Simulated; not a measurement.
Total energies of Au(CO)(SMe) (C2H3AuOS) from the program at PBE0-D4/def2-TZVP, gas phase (1 Eh = 27.2114 eV = 2625.5 kJ/mol). The reference geometry is relaxed at PBE-D4/def2-SVP.

```xyz
8

Au    0.8435    1.0452    0.6261
C     2.6799    1.2660    1.1739
O     3.7847    1.3567    1.4861
S    -1.3449    0.8331   -0.0076
C    -1.4521   -0.8675   -0.7078
H    -0.7956   -0.9920   -1.5896
H    -2.5033   -1.0017   -1.0284
H    -1.2121   -1.6398    0.0473
```

```csv
state,geometry,energy (Eh)
charge 0 singlet,reference,-686.98031
charge 1 doublet,reference,-686.68040
charge 1 doublet,relaxed at PBE-D4/def2-SVP,-686.68421
free Au atom (doublet),–,-135.70229
free C atom (triplet),–,-37.80537
free O atom (triplet),–,-75.01860
free S atom (triplet),–,-397.97371
free H atom (doublet),–,-0.50104
```

In the def2 sets Au takes a core potential; there is no spin–orbit coupling.

**Question.** Work out the vertical ionisation energy to the doublet.

**Answer.** E(charge 1 doublet) − E(charge 0 singlet) = -686.68040 − (-686.98031) = 0.29991 Eh = 8.16 eV. For comparison, −ε of the highest occupied level is 6.27 eV at this level, 1.89 eV less.

**Question.** How much does the charge 1 doublet relax, and what is the adiabatic ionisation energy?

**Answer.** Relaxation: -686.68040 − (-686.68421) = 0.00381 Eh = 0.10 eV. Adiabatic ionisation energy: 0.29610 Eh = 8.06 eV, without zero-point energy. 

**Question.** What is the binding energy per atom against free atoms?

**Answer.** Atoms: 1 × (-135.70229) + 2 × (-37.80537) + 1 × (-75.01860) + 1 × (-397.97371) + 3 × (-0.50104) = -685.80846 Eh. Binding: -685.80846 − (-686.98031) = 1.17185 Eh = 31.89 eV, or 3.99 eV for each of 8 atoms (no zero-point energy, no counterpoise term).

Cost: 3 timed runs behind this (PBE0-D4/def2-TZVP single point; inputs of 8 atoms) took 6.5 to 9.5 s of wall time each, on 2 threads of AMD EPYC 7R43. Launch command: `dft run in.yaml --threads 2 --pin off --events-out ev --progress --plain --max-ram 4352MiB`. The hosts were shared, so the times are rough. The program was a development build.
